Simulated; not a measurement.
Results of a calculation; reference values are marked as such.
All-electron atom: Ca in [Ar] 4s2. Level of theory: scalar-relativistic Kohn-Sham, BLYP, spin-polarised, spherical densities, point nucleus (a radial shooting solver on a logarithmic mesh with Libxc functionals).

Radial electron density D(r) = 4 pi r^2 rho(r):

```
   r/bohr * D(r) (the largest magnitude, 24, reaches the edge; | marks zero)
  0.01121 |            *
  0.01472 |                  *
  0.01932 |                          *
  0.02536 |                                    *
  0.03328 |                                             *
  0.04369 |                                                   *
  0.05734 |                                                     *
  0.07527 |                                                *
   0.0988 |                                         *
   0.1297 |                                      *
   0.1702 |                                             *
   0.2252 |                                                      *
   0.2956 |                                                     *
    0.388 |                                     *
   0.5093 |                   *
   0.6685 |             *
   0.8775 |                *
    1.152 |                *
    1.512 |         *
    1.984 |   *
    2.605 | *
    3.419 |*
    4.488 |*
     5.89 *
    7.732 *
    10.15 *
    13.32 *
```

D(r) has 3 maxima, at r = 0.0529, 0.254, 0.997 bohr, and minima at 0.123, 0.663 bohr, inside which lie 2.15, 10.37 electrons.

The run behind this took 0.15 s on one thread of AMD EPYC 7R43. The host was shared with other jobs.
